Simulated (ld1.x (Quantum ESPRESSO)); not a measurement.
## Am TM: all-electron and pseudo phase curves

ld1.x (Quantum ESPRESSO) 7.5 input, shortened:

```
&input
   title='Am', zed=95., rel=2, dft='REVPBE', iswitch=3,
   config='[Rn] 5f7 6d0 7s1.75 7p0.25', rel_dist='average'
 /
 &inputp
   pseudotype=2, tm=.true., lloc=0,
   nlcc=.false.
 /
4
7P  2  1   0.25   0.00  3.40  3.40  0.0
6D  3  2   0.00   0.00  4.20  4.20  0.0
5F  4  3   7.00   0.00  1.35  1.35  0.0
7S  1  0   1.75   0.00  2.60  2.60  0.0
 &test
   configts(1)='5f7 6d0 7s1.75 7p0.25'
 /
```

Open shells are filled in proportion to 2j + 1 (rel_dist='average').

The phase is arctan(r·u′/u) with u = r·R(r), unwrapped; energies in Ry, scanned from -2 to 5 Ry. A pole is an energy at which the radial function vanishes at the test radius. The pseudo phase is shifted by a multiple of π to meet the all-electron one at the reference energy, and phase errors are pseudo minus all-electron; the curves can meet again beyond the range given. Levels narrower than the energy grid can be missing from the lists of poles. n/a: not evaluated, since a narrow level or a reset projector energy made the automatic matching unsafe.

| channel | radius (bohr) | reference energy (Ry) | poles, all-electron | poles, pseudo | unbroken range about the reference energy with phases within 0.05 rad | phase error 1 Ry above the reference energy (rad) |
| --- | --- | --- | --- | --- | --- | --- |
| s | 4.55 | -0.30 | 0.13, 2.94 | 0.11, 1.04, 3.63 | below 0.4 | -0.552 |
| p1/2 | 4.55 | -0.11 | 0.64, 3.60 | 0.61, 3.41 | below 1.3 | -0.015 |
| p3/2 | 4.55 | -0.07 | -1.52, 0.97, 4.17 | 0.81, 3.61 | -1.5 to 0.9 | -0.055 |
| d3/2 | 4.55 | -0.13 | 0.05, 2.11 | 0.05, 2.31 | below 0.6 | +0.249 |
| d5/2 | 4.55 | -0.09 | 0.12, 2.21 | 0.12, 2.39 | below 0.7 | +0.178 |
| f5/2 | 4.55 | -0.26 | -0.24, 1.56, 4.16 | -0.24, 1.88 | below 0.4 | +0.384 |
| f7/2 | 4.55 | -0.17 | 1.59, 4.20 | 1.90 | n/a | n/a |

Note: ghost state, extra bound levels that the all-electron valence spectrum of the same l lacks: p3/2 at -258.2 eV. A true bound ghost makes a file unfit for plane-wave use.

Phases in the f5/2 channel:

```
E (Ry)  all-electron  pseudo
 -2.00         1.425   1.425
 -1.76         1.417   1.417
 -1.52         1.407   1.407
 -1.28         1.395   1.395
 -1.04         1.379   1.380
 -0.80         1.359   1.360
 -0.56         1.330   1.331
 -0.32         1.248   1.251
 -0.08        -1.868  -1.863
  0.16        -1.977  -1.963
  0.40        -2.212  -2.157
  0.64        -3.056  -2.754
  0.88        -4.189  -3.941
  1.12        -4.516  -4.402
  1.36        -4.645  -4.565
  1.60        -4.723  -4.649
  1.84        -4.789  -4.704
  2.08        -4.864  -4.747
  2.32        -4.990  -4.788
  2.56        -5.381  -4.832
  2.80        -6.978  -4.891
  3.04        -7.549  -4.989
  3.28        -7.694  -5.216
  3.52        -7.762  -6.076
  3.76        -7.804  -7.246
  4.00        -7.836  -7.555
  4.24        -7.862  -7.670
  4.48        -7.888  -7.730
  4.72        -7.915  -7.768
  4.96        -7.948  -7.795
```

The phases are scanned on a grid, which can step over a narrow ghost, so a range of agreement may be shorter than given.

The run behind this needed 3.2 s (wall time) on one thread (processor not recorded).
